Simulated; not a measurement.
Lr46.9+, configuration [Ar] 3d10 4s2 4p(up 3, down 2.1) 4d10 4f11 (fractional occupations, a model configuration). All-electron calculation, scalar-relativistic Kohn-Sham, LDA (Slater exchange, Perdew-Wang correlation), spin-polarised, spherical densities, point nucleus; open shells are filled with parallel spins first (spin-orbit coupling, left out, can overturn this in heavy ions). Program: a radial shooting solver on a logarithmic mesh with Libxc functionals.

X-ray form factor f0, the Fourier transform of the density (f0(0) = 56.1):

sin(theta)/lambda (1/angstrom),f0 (electrons)
0.05,56.049
0.1,55.895
0.15,55.640
0.2,55.286
0.25,54.836
0.3,54.292
0.4,52.944
0.5,51.282
0.6,49.355
0.8,44.917
1,40.075
1.25,34.074
1.5,28.685
2,20.784

The calculation behind this took 0.25 s of wall time on one thread (processor not recorded).
